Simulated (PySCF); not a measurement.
H₄Al₂Br₂, singlet, geometry from GFN2-xTB (such geometries of metal compounds can be far from the true shape); PySCF with DF-B3LYP/cc-pVQZ.

The PySCF input:
```python
from pyscf import gto, scf, dft

mol = gto.Mole()
mol.atom = '''
    Al    1.642030    0.015782   -0.011397
    Al   -1.641983   -0.015893   -0.016735
    Br   -0.017281    1.791760   -0.000590
    H     2.325849    0.027840    1.361027
    H     2.294205    0.016537   -1.399847
    Br    0.017259   -1.791708    0.013686
    H    -2.330365   -0.017070    1.353459
    H    -2.289535   -0.027675   -1.407297
'''
mol.basis = 'cc-pvqz'
mol.charge = 0
mol.spin = 0
mol.verbose = 4
mol.max_memory = 1800
mol.build()

mf = dft.RKS(mol)
mf.xc = 'b3lyp'
mf = mf.density_fit(auxbasis='def2-universal-jkfit')
mf.kernel()
```

Question: What does PySCF print? Leave out banner, timings and long lists.

Answer: 
```
PySCF version 2.14.0

[INPUT] verbose = 4
[INPUT] num. atoms = 8
[INPUT] num. electrons = 100
[INPUT] charge = 0
[INPUT] spin (= nelec alpha-beta = 2S) = 0
[INPUT] symmetry False subgroup None
[INPUT] Mole.unit = angstrom
[INPUT] Symbol           X                Y                Z      unit          X                Y                Z       unit  Magmom
[INPUT]  1 Al     1.642030000000   0.015782000000  -0.011397000000 AA    3.102986988320   0.029823657698  -0.021537208642 Bohr   0.0
[INPUT]  2 Al    -1.641983000000  -0.015893000000  -0.016735000000 AA   -3.102898171192  -0.030033417298  -0.031624566695 Bohr   0.0
[INPUT]  3 Br    -0.017281000000   1.791760000000  -0.000590000000 AA   -0.032656357159   3.385935680951  -0.001114938413 Bohr   0.0
[INPUT]  4 H      2.325849000000   0.027840000000   1.361027000000 AA    4.395217617094   0.052609975308   2.571968278138 Bohr   0.0
[INPUT]  5 H      2.294205000000   0.016537000000  -1.399847000000 AA    4.335419123608   0.031250400922  -2.645327446294 Bohr   0.0
[INPUT]  6 Br     0.017259000000  -1.791708000000   0.013686000000 AA    0.032614783184  -3.385837415192   0.025862791741 Bohr   0.0
[INPUT]  7 H     -2.330365000000  -0.017070000000   1.353459000000 AA   -4.403751620272  -0.032257624946   2.557666830828 Bohr   0.0
[INPUT]  8 H     -2.289535000000  -0.027675000000  -1.407297000000 AA   -4.326594102606  -0.052298170497  -2.659405905922 Bohr   0.0

nuclear repulsion = 675.520006880741
number of shells = 98
number of NR pGTOs = 606
number of NR cGTOs = 374
basis = cc-pvqz
ecp = {}

******** <class 'pyscf.df.df_jk.DFRKS'> ********
method = DFRKS
initial guess = minao
damping factor = 0
level_shift factor = 0
DIIS = <class 'pyscf.scf.diis.CDIIS'>
diis_start_cycle = 1
diis_space = 8
diis_damp = 0
SCF conv_tol = 1e-09
SCF conv_tol_grad = None
SCF max_cycles = 50
direct_scf = False
XC library pyscf.dft.libxc version 7.1.2
    S. Lehtola, C. Steigemann, M. J. T. Oliveira, and M. A. L. Marques,  SoftwareX 7, 1–5 (2018)
XC functionals = b3lyp
    P. J. Stephens, F. J. Devlin, C. F. Chabalowski, and M. J. Frisch,  J. Phys. Chem. 98, 11623 (1994)
radial grids:
    Treutler-Ahlrichs [JCP 102, 346 (1995); DOI:10.1063/1.469408] (M4) radial grids

becke partition: Becke, JCP 88, 2547 (1988); DOI:10.1063/1.454033
pruning grids: <function nwchem_prune>
grids dens level: 3
symmetrized grids: False
atomic radii adjust function: <function treutler_atomic_radii_adjust>
small_rho_cutoff = 0
Set gradient conv threshold to 3.16228e-05
Initial guess from minao.
tot grids = 118440
******** <class 'pyscf.df.df.DF'> ********
auxbasis = def2-universal-jkfit
init E= -5633.9252165856
  HOMO = -0.310466850911883  LUMO = -0.0587317422240385  gap/eV = 6.85006
cycle= 1 E= -5635.91327923464  delta_E= -1.99  |g|= 0.492  |ddm|= 8.29
  HOMO = -0.291206194968984  LUMO = -0.0476494680989106  gap/eV = 6.62752
cycle= 2 E= -5635.92749257444  delta_E= -0.0142  |g|= 0.325  |ddm|= 1.13
  HOMO = -0.289224041265173  LUMO = -0.0381349878821524  gap/eV = 6.83248
cycle= 3 E= -5635.9373997455  delta_E= -0.00991  |g|= 0.0502  |ddm|= 0.484
  HOMO = -0.294813923239433  LUMO = -0.0412305957872743  gap/eV = 6.90035
cycle= 4 E= -5635.93800784364  delta_E= -0.000608  |g|= 0.0107  |ddm|= 0.0446
  HOMO = -0.294915052592403  LUMO = -0.0409865351278391  gap/eV = 6.90975
cycle= 5 E= -5635.93803346079  delta_E= -2.56e-05  |g|= 0.00406  |ddm|= 0.0104
  HOMO = -0.294833321718004  LUMO = -0.0410242832472285  gap/eV = 6.90650
cycle= 6 E= -5635.9380368509  delta_E= -3.39e-06  |g|= 0.00045  |ddm|= 0.00555
  HOMO = -0.294759647939918  LUMO = -0.0409829200408378  gap/eV = 6.90562
cycle= 7 E= -5635.93803690739  delta_E= -5.65e-08  |g|= 3.03e-05  |ddm|= 0.00175
  HOMO = -0.294759813484674  LUMO = -0.0409817812970434  gap/eV = 6.90565
cycle= 8 E= -5635.93803690774  delta_E= -3.53e-10  |g|= 1.27e-05  |ddm|= 5.84e-05
  HOMO = -0.294760945401981  LUMO = -0.0409829581904102  gap/eV = 6.90565
Extra cycle  E= -5635.93803690776  delta_E= -2.46e-11  |g|= 1.3e-05  |ddm|= 4.68e-05
converged SCF energy = -5635.93803690776
```
